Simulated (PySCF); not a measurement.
PBE against CAM-B3LYP for molecules with a metal or metalloid centre: HOMO–LUMO gap of the Kohn–Sham levels.

Values in eV, from PySCF. Where two bases are given, the first is that of PBE. CAM-B3LYP is a level with its own limits.

```json
[
 {"system": "Ge(H)2(Et)(OMe) singlet", "basis": "def2-TZVP", "PBE": "5.60", "CAM-B3LYP": "10.34", "PBE − CAM-B3LYP": "-4.74"},
 {"system": "Se(F)(OH) singlet", "basis": "def2-TZVP", "PBE": "2.91", "CAM-B3LYP": "7.75", "PBE − CAM-B3LYP": "-4.84"},
 {"system": "In(OH)(OMe)(NH2) singlet", "basis": "def2-TZVP", "PBE": "3.40", "CAM-B3LYP": "8.14", "PBE − CAM-B3LYP": "-4.74"},
 {"system": "In(OH)2(OEt) singlet", "basis": "def2-TZVP", "PBE": "3.40", "CAM-B3LYP": "8.21", "PBE − CAM-B3LYP": "-4.82"},
 {"system": "Si(OH)2(SeH)2 singlet", "basis": "def2-TZVP", "PBE": "4.93", "CAM-B3LYP": "9.28", "PBE − CAM-B3LYP": "-4.35"},
 {"system": "Si(H)(F)(OH)(NH2) singlet", "basis": "def2-TZVP", "PBE": "6.50", "CAM-B3LYP": "11.16", "PBE − CAM-B3LYP": "-4.66"},
 {"system": "Si(Vi)(OH)(NH2)2 singlet", "basis": "def2-TZVP", "PBE": "4.70", "CAM-B3LYP": "9.80", "PBE − CAM-B3LYP": "-5.10"},
 {"system": "B(Me)3(HOMe) singlet", "basis": "def2-SVP", "PBE": "5.86", "CAM-B3LYP": "10.53", "PBE − CAM-B3LYP": "-4.67"},
 {"system": "Al(Cl)(NH2)2 singlet", "basis": "def2-TZVP", "PBE": "4.89", "CAM-B3LYP": "9.43", "PBE − CAM-B3LYP": "-4.54"},
 {"system": "In(Cl)(Br)(NH2) singlet", "basis": "def2-TZVP", "PBE": "3.48", "CAM-B3LYP": "8.07", "PBE − CAM-B3LYP": "-4.59"},
 {"system": "Te(H)(SMe) singlet", "basis": "def2-TZVP", "PBE": "3.01", "CAM-B3LYP": "7.14", "PBE − CAM-B3LYP": "-4.13"},
 {"system": "Si(CCH)(F)(H)2 singlet", "basis": "def2-TZVP", "PBE": "5.49", "CAM-B3LYP": "10.09", "PBE − CAM-B3LYP": "-4.61"},
 {"system": "B(Me)(OH)(OSiMe3) singlet", "basis": "def2-SVP", "PBE": "6.87", "CAM-B3LYP": "11.35", "PBE − CAM-B3LYP": "-4.48"},
 {"system": "Sn(Me)(SMe)3 singlet", "basis": "def2-SVP", "PBE": "3.24", "CAM-B3LYP": "7.64", "PBE − CAM-B3LYP": "-4.40"},
 {"system": "OB(O)/C=[CH]/[Al]([OH])[OH] singlet", "basis": "def2-TZVP", "PBE": "4.44", "CAM-B3LYP": "9.03", "PBE − CAM-B3LYP": "-4.59"},
 {"system": "Si(Et)(OH)3 singlet", "basis": "def2-TZVP", "PBE": "6.47", "CAM-B3LYP": "10.94", "PBE − CAM-B3LYP": "-4.47"},
 {"system": "Be(Br)(SiH3) singlet", "basis": "def2-TZVP", "PBE": "5.02", "CAM-B3LYP": "9.34", "PBE − CAM-B3LYP": "-4.32"},
 {"system": "Si(Cl)2(H)(nBu) singlet", "basis": "def2-SVP", "PBE": "7.11", "CAM-B3LYP": "11.85", "PBE − CAM-B3LYP": "-4.74"},
 {"system": "B(H)(OMe)(tBu) singlet", "basis": "def2-SVP", "PBE": "5.57", "CAM-B3LYP": "10.52", "PBE − CAM-B3LYP": "-4.96"},
 {"system": "Sn(H)2(NH2)2 singlet", "basis": "def2-TZVP", "PBE": "4.87", "CAM-B3LYP": "9.41", "PBE − CAM-B3LYP": "-4.54"},
 {"system": "Ga(H)(Vi)(OEt) singlet", "basis": "def2-TZVP", "PBE": "3.83", "CAM-B3LYP": "8.39", "PBE − CAM-B3LYP": "-4.57"},
 {"system": "Cd(H)(OSiH3) singlet", "basis": "def2-TZVP", "PBE": "4.81", "CAM-B3LYP": "9.39", "PBE − CAM-B3LYP": "-4.57"},
 {"system": "Te(SH)(SMe) singlet", "basis": "def2-TZVP", "PBE": "2.98", "CAM-B3LYP": "7.08", "PBE − CAM-B3LYP": "-4.10"},
 {"system": "C[Si](C)([O][GeH3])OB(O)O singlet", "basis": "def2-SVP", "PBE": "6.12", "CAM-B3LYP": "10.75", "PBE − CAM-B3LYP": "-4.64"}
]
```

The mean difference from CAM-B3LYP is -4.59 eV (median -4.59) and the mean absolute one 4.59 eV (median 4.59); PBE lies above in 0 and below in 24 of 24 cases. It is closest for Te(SH)(SMe) singlet (-4.10), Te(H)(SMe) singlet (-4.13), Be(Br)(SiH3) singlet (-4.32) and furthest off for Si(Vi)(OH)(NH2)2 singlet (-5.10), B(H)(OMe)(tBu) singlet (-4.96), Se(F)(OH) singlet (-4.84).
